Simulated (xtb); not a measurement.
xtb input (GFN2-xTB):

```bash
xtb mol.xyz --gfn 2 --ohess tight --chrg 0 --uhf 1
```
mol.xyz:
```
19

C      2.56968553     0.00713706    -0.53518544
C      1.08249659     0.41350090    -0.84097508
C      0.00587371    -0.26260605     0.02899504
C      0.14745295     0.03959733     1.45981454
C     -1.38775453     0.10474246    -0.53035143
C     -2.52538353    -0.71605820     0.13227484
H      2.87516985     0.33737657     0.43121774
H      3.21388295     0.49930368    -1.22774086
H      2.61370523    -1.04490169    -0.58746153
H      1.02276757     1.55798834    -0.77454582
H      0.93326449     0.24845397    -1.88905328
H      1.16912070    -0.18483489     1.86092499
H     -0.52499178    -0.45532384     2.12708519
H      0.05640591     1.13552877     1.61015520
H     -1.38516227    -0.14152373    -1.62678029
H     -1.52264008     1.12998879    -0.43249473
H     -2.30254242    -1.74637156     0.04059899
H     -2.58938371    -0.40266781     1.16372166
H     -3.46561368    -0.47619391    -0.34606041
```

End of the output:

```
optimized geometry written to: xtbopt.xyz

           -------------------------------------------------
          | TOTAL ENERGY              -19.409270665865 Eh   |
          | TOTAL ENTHALPY            -19.227173180779 Eh   |
          | TOTAL FREE ENERGY         -19.270302038358 Eh   |
          | GRADIENT NORM               0.000058065009 Eh/α |
          | HOMO-LUMO GAP              10.157807611500 eV   |
           -------------------------------------------------

------------------------------------------------------------------------
------------------------------------------------------------------------
 total:
 SCF:
 ANC optimizer:
 analytical hessian:
```
